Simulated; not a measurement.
Ga(NH2tBu)Et3 (C10H26GaN) was relaxed with PBE-D4 (def2-SVP) in these states: charge +1 doublet, neutral singlet. The geometries follow in no particular order.

A:

Cartesian coordinates in Å:
```
Ga 0.562 0.614 -0.166
N -1.406 -0.166 -0.259
C -1.920 -1.347 0.551
C -3.317 -1.710 0.026
C -0.946 -2.513 0.353
C -1.990 -0.916 2.020
H -2.030 0.639 -0.079
H -1.560 -0.374 -1.260
H -4.025 -0.862 0.132
H -3.733 -2.563 0.596
H -3.285 -2.010 -1.043
H -0.847 -2.788 -0.717
H 0.060 -2.277 0.756
H -1.314 -3.409 0.889
H -0.996 -0.639 2.419
H -2.678 -0.056 2.158
H -2.378 -1.749 2.637
C 1.424 0.374 1.611
C 2.876 0.859 1.641
H 1.339 -0.682 1.940
H 0.790 0.970 2.308
H 3.291 0.816 2.670
H 3.540 0.233 1.009
H 2.981 1.909 1.298
C 0.357 2.217 -1.360
C -0.601 3.235 -0.735
H 0.030 1.901 -2.372
H 1.381 2.635 -1.467
H -0.644 4.162 -1.349
H -1.647 2.866 -0.668
H -0.291 3.549 0.284
C 1.702 -0.737 -1.570
C 2.876 -0.038 -2.162
H 0.862 -0.974 -2.251
H 1.905 -1.521 -0.816
H 3.444 -0.766 -2.795
H 2.593 0.798 -2.830
H 3.597 0.321 -1.400
```

B:

Cartesian coordinates in Å:
```
Ga -0.559 0.097 0.759
N 1.287 -0.090 -0.417
C 1.448 -0.725 -1.765
C 2.912 -0.587 -2.220
C 1.065 -2.205 -1.643
C 0.515 -0.006 -2.747
H 1.608 0.890 -0.466
H 1.930 -0.544 0.248
H 3.209 0.480 -2.297
H 3.062 -1.050 -3.215
H 3.602 -1.087 -1.509
H 1.708 -2.727 -0.903
H 0.013 -2.321 -1.321
H 1.193 -2.714 -2.618
H -0.543 -0.109 -2.441
H 0.748 1.078 -2.804
H 0.631 -0.430 -3.764
C -1.754 1.282 -0.356
C -2.812 1.981 0.513
H -2.255 0.688 -1.152
H -1.142 2.044 -0.888
H -3.485 2.649 -0.069
H -3.465 1.249 1.036
H -2.346 2.605 1.305
C 0.349 1.068 2.288
C 0.959 2.428 1.925
H 1.114 0.411 2.762
H -0.426 1.210 3.075
H 1.395 2.968 2.795
H 1.787 2.341 1.181
H 0.207 3.108 1.469
C -1.123 -1.800 1.151
C -2.053 -1.869 2.373
H -0.223 -2.431 1.327
H -1.634 -2.241 0.266
H -2.376 -2.905 2.619
H -1.564 -1.461 3.284
H -2.979 -1.275 2.221
```

**Question.** Judge from the bond lengths which geometry belongs to which state (an estimate).

**Answer.** A is the charge +1 doublet (Ga1–C32 2.258 Å, Ga1–N2 2.118 Å, C32–C33 1.489 Å); B is the neutral singlet (Ga1–C32 2.017 Å, Ga1–N2 2.197 Å, C32–C33 1.537 Å).

Of two timed runs behind this (PBE-D4/def2-SVP relaxation; inputs of 38 atoms), the shorter needed 64 s of wall time and the longer 4.6 min, on 4 threads of Arm Neoverse V1. Launch command: `dft run in.yaml --threads 4 --pin off --events-out ev --progress --plain --max-ram 6963MiB`. The hosts were shared, and the program was a development build.
